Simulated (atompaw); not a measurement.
## Pseudopotential generation for protactinium (Pa): PAW (atompaw), PBE, scalar-relativistic.

atompaw 4.2.0.5 was run on this input:

```
Pa 91
GGA-PBE scalarrelativistic loggrid 2001 logderivrange -6 5 276
7 7 6 5 0 0
7 1 0
6 2 2
5 3 1
0 0 0
c
c
c
c
c
v
v
c
c
c
c
v
v
c
c
c
v
c
v
3
3.00 2.65 2.95 2.20
n
n
y
2.9
n
y
3.65
n
custom rrkj gramschmidtortho besselshape
bessel
2.40
2.80
2.55
3.00
3.00
3.00
3.00
1.80
PWSCFOUT
UPFDX 0.0125d0 UPFXMIN -7.d0 UPFZMESH 91.d0
END
```

Command:

```bash
atompaw < Pa.input > Pa.log
```

Output (summary file):

```
Completed calculations for Pa (AE)

 Exchange-correlation type: GGA, Perdew-Burke-Ernzerhof

 Radial integration grid is logarithmic
 r0 =   7.6178356E-05 h =   6.9322304E-03   n =      2001 rmax =   8.0000000E+01

 Scalar relativistic calculation

 AEatom converged in  35 iterations
   nz     =  91.00
   delta  =       4.947187856837E-15

 All Electron Orbital energies:
  n  l      occupancy      energy
  1  0      2.0000000E+00 -8.3096701E+03
  2  0      2.0000000E+00 -1.5474248E+03
  3  0      2.0000000E+00 -3.8943366E+02
  4  0      2.0000000E+00 -9.8735369E+01
  5  0      2.0000000E+00 -2.1985912E+01
  6  0      2.0000000E+00 -3.5522821E+00
  7  0      2.0000000E+00 -3.3115461E-01
  2  1      6.0000000E+00 -1.2895297E+03
  3  1      6.0000000E+00 -3.1767869E+02
  4  1      6.0000000E+00 -7.5297914E+01
  5  1      6.0000000E+00 -1.4794635E+01
  6  1      6.0000000E+00 -1.7918969E+00
  7  1      0.0000000E+00 -9.0658482E-02
  3  2      1.0000000E+01 -2.5459278E+02
  4  2      1.0000000E+01 -5.1418332E+01
  5  2      1.0000000E+01 -7.1451784E+00
  6  2      2.0000000E+00 -2.2883364E-01
  4  3      1.4000000E+01 -2.5979336E+01
  5  3      1.0000000E+00 -3.7693451E-01

 Total energy
   Total                    :   -54411.75245023283787

 ---
 Completed calculations for Pa (SC)

 Exchange-correlation type: GGA, Perdew-Burke-Ernzerhof

 Radial integration grid is logarithmic
 r0 =   7.6178356E-05 h =   6.9322304E-03   n =      2001 rmax =   8.0000000E+01

 Scalar relativistic calculation

 SCatom converged in   4 iterations
   nz     =  91.00
   delta  =       2.243778348629E-15

 Valence Electron Orbital energies:
  n  l      occupancy      energy
   6  0      2.0000000E+00 -3.5522821E+00
   7  0      2.0000000E+00 -3.3115461E-01
   6  1      6.0000000E+00 -1.7918969E+00
   7  1      0.0000000E+00 -9.0658478E-02
   6  2      2.0000000E+00 -2.2883364E-01
   5  3      1.0000000E+00 -3.7693451E-01

 Total energy
   Total                    :   -54411.75245024304604
   Valence                  :     -995.62797393485050

 PAW parameters:
       lmax =            3
         rc =    3.0133648230640806
        irc =         1528
   rc_shape =    2.6598609026590951
    rc_vloc =    2.9513423873679718
    rc_core =    2.2058164529048270
   Vloc: truncated form - Vps(r)=A.sin(qr)/r for r<rc
   Projector type: RRKJ pseudization + Gram-Schmidt ortho.
   Bessel compensation charge shape zeroed at   2.6599E+00

 Number of basis functions     8
 No.   n  nodes  l      Energy         Cp coeff         Occ
  1    6    5    0   -0.3552282E+01  0.1000000E+01  0.2000000E+01
  2    7    6    0   -0.3311546E+00  0.8228025E+00  0.2000000E+01
  3    6    4    1   -0.1791897E+01  0.1000000E+01  0.6000000E+01
  4    7    5    1   -0.9065848E-01  0.4315993E+00  0.0000000E+00
  5    6    3    2   -0.2288336E+00  0.1000000E+01  0.2000000E+01
  6  999    4    2    0.2900000E+01 -0.1588137E+01  0.0000000E+00
  7    5    1    3   -0.3769345E+00  0.1000000E+01  0.1000000E+01
  8  999    2    3    0.3650000E+01  0.1332899E+01  0.0000000E+00

 Eigenvalues of overlap operator (in the basis of projectors):
    1        8.81549432E-02
    2        1.28106667E-01
    3        8.62652468E-01
    4        1.20630033E+00
    5        4.43525758E+00
    6        7.99955120E+00
    7        9.79914893E+00
    8        5.52433606E+01

 Orbital leakage outside PAW augmentation regions
   orb  is_core?  %out_of_sphere
   1 0    T           0.00
   2 0    T           0.00
   3 0    T           0.00
   4 0    T          -0.00
   5 0    T           0.00
   6 0    F           0.57
   7 0    F          76.85
   2 1    T           0.00
   3 1    T           0.00
   4 1    T           0.00
   5 1    T           0.00
   6 1    F           4.28
   7 1    F          94.91
   3 2    T           0.00
   4 2    T           0.00
   5 2    T           0.00
   6 2    F          44.07
   4 3    T           0.00
   5 3    F           3.92

 Summary of PAW energies
   Total valence energy     :   -995.62801318290792
   Smooth energy            :     67.51874620983298
   One center               :  -1063.14675939274093
   Smooth kinetic           :     26.74113704045841
   Vloc energy              :     42.67843922486640
   Smooth exch-corr         :    -16.29535590619080
   One-center xc            :   -908.59133752634239
```

The run took about 9.9 s on one core of a shared server CPU.
